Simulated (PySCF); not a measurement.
How methods differ on the ionisation energy of Po⁴⁵⁺

Po⁴⁵⁺ [Kr] 4d3 (4F) → Po⁴⁶⁺ [Kr] 4d2 (3F), as a difference of total energies. Computed with PySCF 2.14 in an even-tempered Gaussian basis (18 s from 5.2 bohr⁻², ratio 2.5; 14 p from 6.7 bohr⁻², ratio 2.5; 9 d from 6.7 bohr⁻², ratio 2.5; 4 f from 29 bohr⁻², ratio 2.7; 3 g from 43 bohr⁻², ratio 2.7), with scalar relativity by spin-free X2C-1e. Correlated levels: outer shells: [Ar] 3d10 frozen; virtual orbitals above 40 to 60 times the deepest correlated orbital energy dropped. The calculations carry no spin-orbit coupling.

| method | ionisation energy (eV) |
| --- | --- |
| UHF | 2329.1 |
| MP2 (outer shells) | 2329.1 |
| SCS-MP2 (outer shells) | 2328.9 |
| CCSD (outer shells) | 2329.0 |
| CCSD(T) (outer shells) | 2329.0 |

Spin-orbit coupling is strong in these open shells (close to jj coupling). The scalar numbers leave it out and a first-order estimate fails, so it can dominate the gap to the real levels.

Breit and QED terms and the two-electron picture change are absent.

For comparison: 2345 ± 4 eV (theoretical estimate listed by NIST; NIST Atomic Spectra Database, ionization energies).
